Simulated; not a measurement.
## A basis-limit estimate, worked out

An elementary step of CH4AlClO, singlet (CH₄AlClO ([CH3][Al]([OH])[Cl]) → AlClO + CH₄; bonds formed: C2–H4; bonds broken: Al1–C2, O3–H4). “Start” is the structure reached by relaxing down from the saddle towards the reactants; PBE0-D4/def2-TZVP structures. The saddle:

Al1  (-0.823, 0.969, -0.185)
C2  (0.573, -0.646, 0.154)
O3  (-1.361, 0.252, -1.535)
H4  (-0.267, -0.510, -0.810)
Cl5  (-0.697, 2.415, 1.294)
H6  (0.218, -0.874, 1.163)
H7  (1.461, -0.010, 0.200)
H8  (0.895, -1.596, -0.281)
(Å)

Computed with an electronic-structure code (basis: def2-TZVPP and def2-QZVPP); correlated methods freeze the cores.

Energies in eV:

| quantity | saddle | start |
| --- | --- | --- |
| Hartree–Fock, triple zeta (X = 3) | -22219.62527 | -22223.47548 |
| Hartree–Fock, quadruple zeta (X = 4) | -22220.32335 | -22224.17488 |
| MP2 correlation, X = 3 | -19.53691 | -18.61753 |
| MP2 correlation, X = 4 | -21.10111 | -20.17925 |
| CCSD(T) correlation, X = 3 | -21.10549 | -20.31349 |

**Question.** Work out the barrier at the basis limit: extrapolate Hartree–Fock as E(X) = E∞ + A exp(−7.88 √X) and the MP2 correlation as E(X) = E∞ + B X^−2.97 (the exponents that Neese and Valeev fitted for def2-TZVPP and QZVPP), then add CCSD(T) − MP2 in triple zeta.

**Answer.** Each step is linear, so take the differences first (saddle − start): Hartree–Fock 3.85021 (X = 3) and 3.85153 (X = 4); MP2 correlation -0.91938 and -0.92186; CCSD(T) correlation -0.79200.
Two points give E∞ = E(4) + w [E(4) − E(3)], with w = 1/(exp(7.88 (2 − √3)) − 1) = 0.1377 for Hartree–Fock and w = 1/((4/3)^2.97 − 1) = 0.7407 for the correlation.
Hartree–Fock: 3.85153 + 0.1377 × 0.00132 = 3.8517 eV.
MP2 correlation: -0.92186 + 0.7407 × (-0.00248) = -0.9237 eV.
CCSD(T) − MP2: -0.79200 − (-0.91938) = 0.1274 eV.
Sum: 3.8517 + (-0.9237) + 0.1274 = 3.0554 eV, or 70.46 kcal/mol. Plain CCSD(T) in triple zeta gives 3.0582 eV, so the larger basis shifts the result by -0.0028 eV.

No T1 diagnostic of these runs exceeds 0.022.

Labels in which every atom is bracketed show which atoms are joined, not bond orders.

For scale, one of the runs: CCSD(T)/def2-TZVPP, 202 basis functions, launched by `dft run in.yaml --threads 4 --pin off --events-out ev --progress --plain --max-ram 9574MiB`. The run took 48 s on 4 CPU threads of an Arm Neoverse V1 (shared host), with 2.4 GiB of host memory at its peak.
